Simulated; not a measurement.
Molecule: disilanyl(ethynyl)silane, C2H8Si3, net charge 0, singlet state. SMILES: C#C[SiH2][SiH2][SiH3]

Atoms: C1, C2, Si3, Si4, Si5, H6, H7, H8, H9, H10, H11, H12, H13. Bonds: C1-C2, C1-H6, C2-Si3, Si3-Si4, Si3-H7, Si3-H8, Si4-Si5, Si4-H9, Si4-H10, Si5-H11, Si5-H12, Si5-H13.

Optimised bond lengths (Å) and angles (degrees) at several levels: SVWN5/def2-TZVP with the program; PBE/def2-TZVP with the program; r2SCAN/def2-TZVP with the program.

```tsv
coordinate	SVWN5/def2-TZVP	PBE/def2-TZVP	r2SCAN/def2-TZVP
C1-C2	1.213	1.218	1.210
C1-H6	1.076	1.073	1.065
C2-Si3	1.811	1.829	1.822
Si3-Si4	2.321	2.354	2.343
Si3-H7	1.497	1.496	1.486
Si3-H8	1.496	1.496	1.486
Si4-Si5	2.317	2.349	2.340
Si4-H9	1.498	1.499	1.489
C2-C1-H6	179.4	179.6	179.5
C1-C2-Si3	176.7	177.8	177.3
```
